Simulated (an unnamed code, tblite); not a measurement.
Cost and result up the ladder for ZrCp2(ox) (C₁₂H₁₀O₄Zr) (27 atoms). Total charge 0; singlet. Geometry: PBE-D4/def2-SVP.

```
atom   x (Å)   y (Å)   z (Å)
 Zr1   0.037   0.020  -0.028
  C2  -1.163  -2.140   0.558
  C3   0.221  -2.460   0.439
  C4   0.597  -2.289  -0.930
  C5  -0.545  -1.850  -1.649
  C6  -1.634  -1.740  -0.729
  H7  -1.759  -2.188   1.477
  H8   0.883  -2.791   1.251
  H9   1.603  -2.436  -1.342
 H10  -0.577  -1.595  -2.716
 H11  -2.659  -1.432  -0.977
 C12  -1.793   0.937   1.465
 C13  -1.365   2.023   0.648
 C14  -0.019   2.338   1.000
 C15   0.385   1.452   2.039
 C16  -0.706   0.578   2.324
 H17  -2.783   0.465   1.445
 H18  -1.954   2.517  -0.136
 H19   0.606   3.108   0.529
 H20   1.376   1.424   2.508
 H21  -0.716  -0.214   3.084
 O22   2.066   0.217  -0.191
 C23   2.611   0.834  -1.254
 O24   3.788   1.017  -1.447
 C25   1.491   1.316  -2.264
 O26   1.744   1.872  -3.305
 O27   0.265   1.018  -1.799
```

The unnamed code on 2 threads of AMD EPYC 7R13 on a shared host and a share (18 GiB) of an NVIDIA H100 80GB HBM3; xTB runs through tblite on one thread. Times are rough, summed over both states, and most runs start from the orbitals of an earlier one. ωB97M-V/def2-TZVP serves as the yardstick here, not as an exact answer. The other state is a doublet.

In the def2 sets Zr takes a core potential; there is no spin–orbit coupling. The xTB rows come from tblite. Single mean-field runs in def2-TZVP are fitted with def2-universal-jkfit. HOMO above LUMO, or a gap near zero within one spin, warns that the state may not be the lowest or that an electron is smeared out.

Raw xTB energies of ions are shifted by several eV.

```json
{"level": "ωB97M-V/def2-TZVP", "functions": "596", "vertical IE (eV)": "9.17", "difference from ωB97M-V/def2-TZVP (eV)": "0.00", "remarks": "–"}
{"level": "GFN2-xTB", "functions": "83", "vertical IE (eV)": "12.78", "difference from ωB97M-V/def2-TZVP (eV)": "3.61", "remarks": "–"}
{"level": "PBE0-D4/def2-TZVP", "functions": "596", "vertical IE (eV)": "8.82", "difference from ωB97M-V/def2-TZVP (eV)": "-0.35", "remarks": "–"}
{"level": "PBE-D4/def2-TZVP (with forces)", "functions": "596", "vertical IE (eV)": "8.32", "difference from ωB97M-V/def2-TZVP (eV)": "-0.85", "remarks": "gap within one spin near zero (+1 doublet)"}
{"level": "GFN1-xTB", "functions": "93", "vertical IE (eV)": "13.85", "difference from ωB97M-V/def2-TZVP (eV)": "4.68", "remarks": "–"}
```

Estimate how long each takes.

PBE-D4/def2-TZVP (with forces) 9.9 s; PBE0-D4/def2-TZVP 11 s; ωB97M-V/def2-TZVP 19 s. On shared hardware such times vary by a factor of up to 3.
